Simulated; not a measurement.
Basis-set extrapolation for CH7AlOSi (PBE0-D4/def2-TZVP geometry, frozen core). Multiplicity 1, RHF reference.

```
                      def2-TZVPP   def2-QZVPP
                 HF  -647.788927  -647.811202
    MP2 correlation    -0.630285    -0.676814
CCSD(T) correlation    -0.698837      not run
```

Energies in hartree. Use E(X) = E(∞) + A·exp(−7.88·√X) for Hartree–Fock and E(X) = E(∞) + B·X^(−2.97) for correlation, with X = 3 and 4, and add CCSD(T) minus MP2 of the smaller set to the MP2 limit.

**Question.** What is the CCSD(T) energy at the basis-set limit?

**Answer.** HF limit: -647.811202 + (-0.022275) × 0.13774 = -647.81427. MP2 limit: -0.676814 + (-0.046529) × 0.74074 = -0.71128. Higher-order term: -0.698837 − (-0.630285) = -0.06855. Total: -648.59410 hartree, 279.2 kJ/mol below CCSD(T)/def2-TZVPP.

Wall times of runs on this molecule (11 atoms): PBE0-D4/def2-TZVPP single point, 2.7 s; CCSD(T)/def2-TZVPP single point, 3.3 min. They ran on 2 threads of Intel Xeon Platinum 8488C. The hosts were shared, and the program was a development build.
